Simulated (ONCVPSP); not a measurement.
**Before and after: ONCV potential for uranium (U)**

* Element: uranium (U)
* Generator: ONCVPSP 4.0.1
* Type: optimised norm-conserving Vanderbilt (ONCV)
* Functional: Wu-Cohen
* Relativity: scalar-relativistic
* Frozen core: [Xe] 4f14 5d10
* Valence charge: 14
* Reference configuration: 5f3 6s2 6p6 6d1 7s1.5 7p0.5
* Partial waves: 6s+7s: rc 2.15 bohr, ncon 3, nbas 7, qcut 5 1/bohr, 2 projectors; 6p+7p: rc 2.75 bohr, ncon 4, nbas 8, qcut 6.3 1/bohr, 2 projectors; 6d: rc 3.50 bohr, ncon 3, nbas 8, qcut 5.1 1/bohr, 2 projectors, debl 2.5 Ha; 5f: rc 1.25 bohr, ncon 3, nbas 8, qcut 8.4 1/bohr, 2 projectors, debl 3.9 Ha
* Local potential: polynomial inside 1.20 bohr (lpopt 1, dvloc0 4 Ha)
* Core correction: none

Change: core correction Teter function fitted to the true core (icmod 2), fcfact 0.3.

Cutoffs: the cutoffs (Ha) at which the residual kinetic energy of the hardest occupied pseudo-wave falls to 1 and 0.1 mHa per electron; they do not see the model core or the augmentation charge, which bear on the density cutoff. Errors are all-electron minus pseudo energies relative to the spin-unpolarised reference configuration.

Problem. How do hardness, ghosts and transferability respond?

Solution. The potential gets neither clearly harder nor softer (158 Ha and 251 Ha → 158 Ha and 251 Ha); both files keep a bound ghost (s); of the 4 tests that both files solve, the error grows in 1 and shrinks in 0 by more than 15 % and 0.3 meV (median size 5.4 → 6.0 meV). A model core, the more so a compact one, raises the density cutoff, which this test does not measure.

| quantity | base | changed |
| --- | --- | --- |
| cutoff, loose | 158 Ha | 158 Ha |
| cutoff, tight | 251 Ha | 251 Ha |
| bound ghosts | s | s |
| GHOST(+) flags under 300 eV | p at 61.8 eV | p at 61.8 eV |
| error for 5f3 6s2 6p6 6d1 7s2 7p0, meV [ΔE -1.61 eV] | +0.8 | +0.7 |
| error for 5f3 6s2 6p6 6d1 7s1 7p0, meV [ΔE 5.14 eV] | -3.2 | -3.2 |
| error for 5f3 6s2 6p6 6d1 7s0 7p0, meV [ΔE 17.12 eV] | -9.9 | -11 |
| error for 5f3 6s2 6p6 6d0 7s2 7p0, meV [ΔE 3.83 eV] | -7.5 | -8.8 |
| s: phases at 2.18 bohr within 0.05 rad from the reference energy up to (Ha; the scan ends near 5) | to the end of the scan | to the end of the scan |
| p: phases at 2.79 bohr within 0.05 rad from the reference energy up to (Ha; the scan ends near 5) | 2.2 | 2.2 |
| d: phases at 3.54 bohr within 0.05 rad from the reference energy up to (Ha; the scan ends near 5) | 0.8 | 0.8 |
| f: phases at 1.27 bohr within 0.05 rad from the reference energy up to (Ha; the scan ends near 5) | to the end of the scan | to the end of the scan |

 A true bound ghost makes a file unfit for plane-wave use even where its test errors are small: the radial tests pick states by their node count and pass the ghost by.

The phases are scanned on a grid, which can step over a narrow ghost, so a range of agreement may be shorter than given.

Time and hardware: of two timed runs behind this, the shorter needed 7.2 s of wall time and the longer 7.8 s, on one thread (processor not recorded).
